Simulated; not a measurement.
Reactions of CH8NPSSi, SMILES `C[SiH2]NPS`.

Program: an electronic-structure code. Geometries: PBE0-D4/def2-TZVP. ΔE: electronic, gas phase. CCSD(T)/CBS is the MP2 limit (def2-TZVPP, def2-QZVPP) plus CCSD(T) − MP2 in def2-TZVPP, frozen cores. This one scheme is used for every species. Functionals use def2-TZVPP. B3LYP here is the variant with VWN-RPA as its local correlation; programs differ in this. One conformer a species, not always the lowest.

```json
{"reaction": "`C[SiH2]NPS` + `O=C1CCCN1` → `CN1CCCC1=O` + `[SiH3]NPS`", "CCSD(T)/CBS(def2) (kJ/mol)": "53"}
{"reaction": "`C[SiH2]NPS` + NH₃ → CH₃NH₂ + `[SiH3]NPS`", "CCSD(T)/CBS(def2) (kJ/mol)": "87"}
{"reaction": "`C[SiH2]NPS` + `O[BH][AlH2]` → `C[SiH2]N[PH][AlH2]` + `OBS`", "CCSD(T)/CBS(def2) (kJ/mol)": "?"}
{"reaction": "`C[SiH2]NPS` + `OCO` → `OPS` + `C[SiH2]NCO`", "CCSD(T)/CBS(def2) (kJ/mol)": "-7"}
```

Question: Fill in the missing values. (Best estimate.)

Answer: The calculation gave: `C[SiH2]NPS` + `O[BH][AlH2]` → `C[SiH2]N[PH][AlH2]` + `OBS`: -116.0 kJ/mol.

Largest T1 diagnostic: 0.014, for `O[BH][AlH2]`.

Wall-clock times of runs on species here: PBE0-D4/def2-TZVP vibrational analysis (10 runs), 7.5 s to 4.6 min each. They ran on 2 to 4 threads of various AMD EPYC and Arm Neoverse processors (where recorded), plus one NVIDIA H100 GPU for one of the runs. Some shared hosts and GPUs; development build.
